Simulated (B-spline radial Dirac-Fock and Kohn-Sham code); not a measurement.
## Am²⁰⁺: scattering cross sections and density moments

System: Am²⁰⁺, configuration 1s2 2s2 2p6 3s2 3p6 3d10 4s2 4p6 4d10 4f14 5s2 5p6 5d7.

Level of theory: Dirac-Fock densities; a radial finite-basis atomic code.

| Item | Value |
| --- | --- |
| Sum of ⟨r⟩ | 24.01 bohr |
| Sum of ⟨r²⟩ | 12.78 bohr² |
| Sum of ⟨1/r⟩ | 818.00 per bohr |
| Langevin diamagnetic susceptibility | -10.1 × 10⁻⁶ cm³/mol |
| Lamb shielding (α²/3)Σ⟨1/r⟩ | 14520 ppm |

Coherent scattering is the Thomson cross section weighted by f₀², without anomalous dispersion; incoherent scattering is Klein-Nishina weighted by S. The Lamb formula is the non-relativistic shielding expression. Electron correlation is left out. A dash stands where the photon energy is too low for the approximation behind that column; near and below the binding energies the other columns are rough too.

```csv
hν (keV),coherent (b),incoherent (b),incoherent per electron (b)
1,3712,–,–
2,3624,–,–
8.0478,2494,6.319,0.0843
17.4793,1278,14.26,0.190
20,1097,15.81,0.211
50,321.3,25.77,0.344
100,106.4,28.94,0.386
500,6.016,20.87,0.278
```

Incoherent scattering overtakes coherent scattering between 100 and 500 keV.

Values without a named source are computed, but for edge energies of neutral atoms, which are taken from tables.
